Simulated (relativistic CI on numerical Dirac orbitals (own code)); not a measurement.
**Radial parameters of Cn44+**

These numbers are calculated, not measured: Dirac-Coulomb-Breit CI, KLI orbitals optimised for each configuration, model QED (radiative potential, 1s self-energy scaled to tabulated hydrogen-like ionisation energies up to Z = 110 and extrapolated), unscaled Slater integrals (own radial code, finite nucleus).

Slater integrals F^k, G^k are unscaled and averaged over j, outside the closed core [Kr] 4d10 4f14; ζ comes from projecting the Hamiltonian with its Breit term on Σ l·s of the shell.

- 5s²5p⁵5d: ζ(5p) = 1.4001e+06, F^2(5p,5d) = 207430, G^1(5p,5d) = 253230, G^3(5p,5d) = 162480, ζ(5d) = 137460 cm⁻¹; <r>(5p) = 0.4715, <r^2>(5p) = 0.2499, <r>(5d) = 0.5081, <r^2>(5d) = 0.2909 (bohr units).
- 5s²5p⁵5f: ζ(5p) = 1.4014e+06, F^2(5p,5f) = 200660, G^2(5p,5f) = 185660, G^4(5p,5f) = 130840, ζ(5f) = 26520 cm⁻¹; <r>(5p) = 0.4715, <r^2>(5p) = 0.2499, <r>(5f) = 0.524, <r^2>(5f) = 0.3117 (bohr units).
- 5s5p⁶5d: G^2(5s,5d) = 184880, ζ(5d) = 137270 cm⁻¹; <r>(5s) = 0.4278, <r^2>(5s) = 0.2046, <r>(5d) = 0.508, <r^2>(5d) = 0.2907 (bohr units).

Averages of the first 10 configurations, taken without configuration mixing, which lowers the lowest level and can move excited configurations by several eV; other configurations of the list can lie among them:

```
Configuration  Parity  States  Average energy above the lowest level (eV)
       5s²5p⁶    even       1                                         0.1
     5s²5p⁵5d     odd      60                                       281.6
     5s²5p⁵5f    even      84                                       520.2
      5s5p⁶5d    even      20                                       578.5
     5s²5p⁵5g     odd     108                                       732.8
      5s5p⁶5f     odd      28                                       817.7
     5s²5p⁵6s     odd      12                                       608.2
      5s5p⁶5g    even      36                                      1030.3
       5p⁶5d²    even      45                                      1161.7
       5p⁵5d³     odd     720                                      1441.2
```

Timing: the run behind this took 1.1 s of wall time on one thread of AMD EPYC 9R45 (Zen 5). The host was shared with other jobs.
